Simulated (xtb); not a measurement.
xtb input (GFN2-xTB):

```bash
xtb mol.xyz --gfn 2 --sp --chrg 1 --uhf 0
```
mol.xyz:
```
2

Mg    -0.00000000    -0.00000000    -0.13407931
H      0.00000000     0.00000000     1.60895168
```

Output:

```
           -------------------------------------------------
          |                Calculation Setup                |
           -------------------------------------------------

           -------------------------------------------------
          |                 G F N 2 - x T B                 |
           -------------------------------------------------

        Reference                      10.1021/acs.jctc.8b01176
      * Hamiltonian:
        H0-scaling (s, p, d)           1.850000    2.230000    2.230000
        zeta-weighting                 0.500000
      * Dispersion:
        s8                             2.700000
        a1                             0.520000
        a2                             5.000000
        s9                             5.000000
      * Repulsion:
        kExp                           1.500000    1.000000
        rExp                           1.000000
      * Coulomb:
        alpha                          2.000000
        third order                    shell-resolved
        anisotropic                    true
        a3                             3.000000
        a5                             4.000000
        cn-shift                       1.200000
        cn-exp                         4.000000
        max-rad                        5.000000

          ...................................................
          :                      SETUP                      :
          :.................................................:
          :  # basis functions                  11          :
          :  # atomic orbitals                  10          :
          :  # shells                            4          :
          :  # electrons                         2          :
          :  max. iterations                   250          :
          :  Hamiltonian                  GFN2-xTB          :
          :  restarted?                      false          :
          :  GBSA solvation                  false          :
          :  PC potential                    false          :
          :  electronic temp.          300.0000000     K    :
          :  accuracy                    1.0000000          :
          :  -> integral cutoff          0.2500000E+02      :
          :  -> integral neglect         0.1000000E-07      :
          :  -> SCF convergence          0.1000000E-05 Eh   :
          :  -> wf. convergence          0.1000000E-03 e    :
          :  Broyden damping             0.4000000          :
          :  net charge                          1          :
          :  unpaired electrons                  0          :
          ...................................................

 iter      E             dE          RMSdq      gap      omega  full diag
   1     -0.4031560 -0.403156E+00  0.133E+01    3.00       0.0  T
   2     -0.3814308  0.217252E-01  0.454E+01    3.54       1.0  T
   3     -0.3241944  0.572364E-01  0.488E+01    3.99       1.0  T
   4     -0.2063642  0.117830E+00  0.731E+01    5.36       1.0  T
   5     -0.3369125 -0.130548E+00  0.486E+01    4.76       1.0  T
   6     -0.5284761 -0.191564E+00  0.130E+01    3.01       1.0  T
   7     -0.4736483  0.548278E-01  0.211E+01    3.17       1.0  T
   8     -0.5218918 -0.482434E-01  0.832E+00    2.91       1.0  T
   9     -0.5281474 -0.625566E-02  0.994E+00    2.89       1.0  T
  10     -0.5392467 -0.110993E-01  0.110E+00    2.82       1.0  T
  11     -0.5382175  0.102928E-02  0.443E+00    2.82       1.0  T
  12     -0.5398737 -0.165622E-02  0.692E-01    2.81       1.0  T
  13     -0.5397285  0.145145E-03  0.152E+00    2.80       1.0  T
  14     -0.5398693 -0.140764E-03  0.231E-01    2.80       1.0  T
  15     -0.5398891 -0.197853E-04  0.167E-01    2.80       1.0  T
  16     -0.5398904 -0.131753E-05  0.963E-02    2.80       1.0  T
  17     -0.5398917 -0.131386E-05  0.893E-03    2.80       7.9  T
  18     -0.5398916  0.778674E-07  0.275E-02    2.80       2.6  T
  19     -0.5398917 -0.804476E-07  0.148E-03    2.80      47.9  T
  20     -0.5398917  0.228105E-09  0.140E-03    2.80      50.5  T
  21     -0.5398917 -0.240946E-09  0.181E-04    2.80     391.5  T
  22     -0.5398917 -0.482825E-11  0.121E-05    2.80    5833.1  T

   *** convergence criteria satisfied after 22 iterations ***

         #    Occupation            Energy/Eh            Energy/eV
      -------------------------------------------------------------
         1        2.0000           -0.7441295             -20.2488 (HOMO)
         2                         -0.6413568             -17.4522 (LUMO)
         3                         -0.4792831             -13.0420
         4                         -0.4792831             -13.0420
         5                         -0.3852910             -10.4843
         6                         -0.3252455              -8.8504
       ...                                ...                  ...
        10                          0.1915933               5.2135
      -------------------------------------------------------------
                  HL-Gap            0.1027727 Eh            2.7966 eV
             Fermi-level           -0.6927431 Eh          -18.8505 eV

 SCC (total)                   0 d,  0 h,  0 min,  0.001 sec
 SCC setup                      ...        0 min,  0.000 sec (  5.271%)
 Dispersion                     ...        0 min,  0.000 sec (  1.386%)
 classical contributions        ...        0 min,  0.000 sec (  0.843%)
 integral evaluation            ...        0 min,  0.000 sec ( 11.979%)
 iterations                     ...        0 min,  0.001 sec ( 70.592%)
 molecular gradient             ...        0 min,  0.000 sec (  6.574%)
 printout                       ...        0 min,  0.000 sec (  2.860%)

         :::::::::::::::::::::::::::::::::::::::::::::::::::::
         ::                     SUMMARY                     ::
         :::::::::::::::::::::::::::::::::::::::::::::::::::::
         :: total energy              -0.538683614076 Eh    ::
         :: gradient norm              0.013738984948 Eh/a0 ::
         :: HOMO-LUMO gap              2.796587907853 eV    ::
         ::.................................................::
         :: SCC energy                -0.539891720168 Eh    ::
         :: -> isotropic ES            0.182531527163 Eh    ::
         :: -> anisotropic ES         -0.010422255391 Eh    ::
         :: -> anisotropic XC         -0.002290675760 Eh    ::
         :: -> dispersion             -0.000123860355 Eh    ::
         :: repulsion energy           0.001208106092 Eh    ::
         :: add. restraining           0.000000000000 Eh    ::
         :: total charge               1.000000000000 e     ::
         :::::::::::::::::::::::::::::::::::::::::::::::::::::

           -------------------------------------------------
          |                Property Printout                |
           -------------------------------------------------

    * Orbital Energies and Occupations

         #    Occupation            Energy/Eh            Energy/eV
      -------------------------------------------------------------
         1        2.0000           -0.7441295             -20.2488 (HOMO)
         2                         -0.6413568             -17.4522 (LUMO)
         3                         -0.4792831             -13.0420
         4                         -0.4792831             -13.0420
         5                         -0.3852910             -10.4843
         6                         -0.3252455              -8.8504
         7                         -0.3252455              -8.8504
         8                         -0.3192254              -8.6866
         9                         -0.3192254              -8.6866
        10                          0.1915933               5.2135
Note: The following floating-point exceptions are signalling: IEEE_UNDERFLOW_FLAG IEEE_DENORMAL
normal termination of xtb
      -------------------------------------------------------------
                  HL-Gap            0.1027727 Eh            2.7966 eV
             Fermi-level           -0.6927431 Eh          -18.8505 eV

     #   Z          covCN         q      C6AA      α(0)
     1  12 Mg       0.823     0.735   321.974    54.462
     2   1 H        0.823     0.265     0.834     1.433

 Mol. C6AA /au·bohr⁶  :        349.649410
 Mol. C8AA /au·bohr⁸  :      29720.052493
 Mol. α(0) /au        :         55.894510

Wiberg/Mayer (AO) data.
largest (>0.10) Wiberg bond orders for each atom

 ---------------------------------------------------------------------------
     #   Z sym  total        # sym  WBO       # sym  WBO       # sym  WBO
 ---------------------------------------------------------------------------
     1  12 Mg   0.930 --     2 H    0.930
     2   1 H    0.930 --     1 Mg   0.930
 ---------------------------------------------------------------------------

Topologies differ in total number of bonds
Writing topology from bond orders to xtbtopo.mol

molecular dipole:
                 x           y           z       tot (Debye)
 q only:        0.000       0.000       0.619
   full:        0.000      -0.000      -1.043       2.652
molecular quadrupole (traceless):
                xx          xy          yy          xz          yz          zz
 q only:       -1.247       0.000      -1.247       0.000       0.000       2.495
  q+dip:       -2.220       0.000      -2.220       0.000      -0.000       4.440
   full:       -0.341      -0.000      -0.341       0.000      -0.000       0.682

           -------------------------------------------------
          | TOTAL ENERGY               -0.538683614076 Eh   |
          | GRADIENT NORM               0.013738984948 Eh/α |
          | HOMO-LUMO GAP               2.796587907853 eV   |
           -------------------------------------------------

------------------------------------------------------------------------
------------------------------------------------------------------------
 total:
 SCF:
```

This state (charge 1, singlet) is run at the relaxed geometry of the species with charge 0 and multiplicity 2.
